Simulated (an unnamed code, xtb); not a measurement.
Isomers of C2HClN2Se in order of energy

5 gas-phase structures of C2HClN2Se, from a drawn sample of its isomers (lower ones may exist). Each was relaxed with GFN2-xTB:

A. `Clc1cn[se]n1`, a singlet
B. `Clc1nnc[se]1`, a singlet
C. `Clc1cnn[se]1`, a singlet
D. `Clc1ncn[se]1`, a singlet
E. `Clc1c[se]nn1`, a singlet

Task: Estimate their order in r2SCAN-D4/def2-SVP energy at these geometries, lowest first.

Result: Calculated order at r2SCAN-D4/def2-SVP: D (0.0), A (6.1), B (15.8), E (20.2), C (21.7) kcal/mol.

Energies above the lowest of each column, in kcal/mol; the last columns are at PBE0-D3(BJ)/def2-SVP geometries and were run for some of them only (a dash: not run or not comparable):

| structure | GFN2-xTB | HF/STO-3G | r2SCAN-D4/def2-SVP | PBE0-D3(BJ)/def2-SVP | CCSD(T)/def2-SVP + ΔMP2/def2-TZVPP |
| --- | --- | --- | --- | --- | --- |
| D | 0.0 | 0.0 | 0.0 | 0.0 | 0.0 |
| A | 0.3 | 1.7 | 6.1 | 5.6 | 2.9 |
| B | 15.5 | 13.2 | 15.8 | 15.9 | 17.5 |
| E | 17.7 | 15.6 | 20.2 | – | – |
| C | 18.8 | 18.0 | 21.7 | – | – |

Every level run on D puts it lowest or level with the lowest. Frequencies (GFN2-xTB) were run for A, B, D alone. The ΔMP2 step shifts differences by up to 3.2 kcal/mol, which makes them less sure. ΔMP2 is the change of the MP2 energy from the smaller to the larger basis.

Over these structures GFN2-xTB departs from r2SCAN-D4/def2-SVP by 1.7 kcal/mol on average once a common shift is removed. The r2SCAN-D4/def2-SVP energy: about 1.4 s on a shared host (unnamed code, xtb 6.7.1).

Hardware used for the timed runs behind this: 2 threads of Intel Xeon Platinum 8488C (Sapphire Rapids). The machines were shared with other jobs. The unnamed code was a development build.
